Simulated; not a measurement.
Al12N+ (charge 1, multiplicity 1), as an icosahedral Al12 cage with N at its centre. All values are for this isomer, which need not be the lowest in energy.

Calculation: PBE0-D3(BJ)/def2-SVPD // B3LYP-D3(BJ)/def2-SVP.

The HOMO comes out as -8.91 eV and the LUMO is -6.51 eV. The HOMO–LUMO gap is 2.40 eV, the vertical ionisation energy (Delta-SCF) is 10.12 eV and the vertical electron affinity (Delta-SCF) comes out as 5.43 eV. The charge on the central N atom (Mulliken) is -0.89 e and the total energy is -2961.5686 Ha. The cost comes out as very roughly 40 core-minutes.

Bond lengths (Å): Al2–Al3 2.689, Al2–Al6 2.689, Al2–Al7 2.689, Al2–Al8 2.689, Al2–Al13 2.689, Al3–Al6 2.689, Al3–Al7 2.689, Al3–Al11 2.689, Al3–Al12 2.689, Al4–Al5 2.689, Al4–Al8 2.689, Al4–Al9 2.689, Al4–Al10 2.689, Al4–Al13 2.689, Al5–Al7 2.689, Al5–Al8 2.689, Al5–Al9 2.689, Al5–Al12 2.689, Al6–Al10 2.689, Al6–Al11 2.689, Al6–Al13 2.689, Al7–Al8 2.689, Al7–Al12 2.689, Al8–Al13 2.689, Al9–Al10 2.689, Al9–Al11 2.689, Al9–Al12 2.689, Al10–Al11 2.689, Al10–Al13 2.689, Al11–Al12 2.689. Angles (°): Al3–Al2–Al6 60.0, Al3–Al2–Al7 60.0, Al3–Al2–Al8 108.0, Al3–Al2–Al13 108.0, Al6–Al2–Al7 108.0, Al6–Al2–Al8 108.0, Al6–Al2–Al13 60.0, Al7–Al2–Al8 60.0, Al7–Al2–Al13 108.0, Al8–Al2–Al13 60.0, Al2–Al3–Al6 60.0, Al2–Al3–Al7 60.0, Al2–Al3–Al11 108.0, Al2–Al3–Al12 108.0, Al6–Al3–Al7 108.0, Al6–Al3–Al11 60.0, Al6–Al3–Al12 108.0, Al7–Al3–Al11 108.0, Al7–Al3–Al12 60.0, Al11–Al3–Al12 60.0, Al5–Al4–Al8 60.0, Al5–Al4–Al9 60.0, Al5–Al4–Al10 108.0, Al5–Al4–Al13 108.0, Al8–Al4–Al9 108.0, Al8–Al4–Al10 108.0, Al8–Al4–Al13 60.0, Al9–Al4–Al10 60.0, Al9–Al4–Al13 108.0, Al10–Al4–Al13 60.0, Al4–Al5–Al7 108.0, Al4–Al5–Al8 60.0, Al4–Al5–Al9 60.0, Al4–Al5–Al12 108.0, Al7–Al5–Al8 60.0, Al7–Al5–Al9 108.0, Al7–Al5–Al12 60.0, Al8–Al5–Al9 108.0, Al8–Al5–Al12 108.0, Al9–Al5–Al12 60.0, Al2–Al6–Al3 60.0, Al2–Al6–Al10 108.0, Al2–Al6–Al11 108.0, Al2–Al6–Al13 60.0, Al3–Al6–Al10 108.0, Al3–Al6–Al11 60.0, Al3–Al6–Al13 108.0, Al10–Al6–Al11 60.0, Al10–Al6–Al13 60.0, Al11–Al6–Al13 108.0, Al2–Al7–Al3 60.0, Al2–Al7–Al5 108.0, Al2–Al7–Al8 60.0, Al2–Al7–Al12 108.0, Al3–Al7–Al5 108.0, Al3–Al7–Al8 108.0, Al3–Al7–Al12 60.0, Al5–Al7–Al8 60.0, Al5–Al7–Al12 60.0, Al8–Al7–Al12 108.0, Al2–Al8–Al4 108.0, Al2–Al8–Al5 108.0, Al2–Al8–Al7 60.0, Al2–Al8–Al13 60.0, Al4–Al8–Al5 60.0, Al4–Al8–Al7 108.0, Al4–Al8–Al13 60.0, Al5–Al8–Al7 60.0, Al5–Al8–Al13 108.0, Al7–Al8–Al13 108.0, Al4–Al9–Al5 60.0, Al4–Al9–Al10 60.0, Al4–Al9–Al11 108.0, Al4–Al9–Al12 108.0, Al5–Al9–Al10 108.0, Al5–Al9–Al11 108.0, Al5–Al9–Al12 60.0, Al10–Al9–Al11 60.0, Al10–Al9–Al12 108.0, Al11–Al9–Al12 60.0, Al4–Al10–Al6 108.0, Al4–Al10–Al9 60.0, Al4–Al10–Al11 108.0, Al4–Al10–Al13 60.0, Al6–Al10–Al9 108.0, Al6–Al10–Al11 60.0, Al6–Al10–Al13 60.0, Al9–Al10–Al11 60.0, Al9–Al10–Al13 108.0, Al11–Al10–Al13 108.0, Al3–Al11–Al6 60.0, Al3–Al11–Al9 108.0, Al3–Al11–Al10 108.0, Al3–Al11–Al12 60.0, Al6–Al11–Al9 108.0, Al6–Al11–Al10 60.0, Al6–Al11–Al12 108.0, Al9–Al11–Al10 60.0, Al9–Al11–Al12 60.0, Al10–Al11–Al12 108.0, Al3–Al12–Al5 108.0, Al3–Al12–Al7 60.0, Al3–Al12–Al9 108.0, Al3–Al12–Al11 60.0, Al5–Al12–Al7 60.0, Al5–Al12–Al9 60.0, Al5–Al12–Al11 108.0, Al7–Al12–Al9 108.0, Al7–Al12–Al11 108.0, Al9–Al12–Al11 60.0, Al2–Al13–Al4 108.0, Al2–Al13–Al6 60.0, Al2–Al13–Al8 60.0, Al2–Al13–Al10 108.0, Al4–Al13–Al6 108.0, Al4–Al13–Al8 60.0, Al4–Al13–Al10 60.0, Al6–Al13–Al8 108.0, Al6–Al13–Al10 60.0, Al8–Al13–Al10 108.0.
Charge +1, spin multiplicity 1.
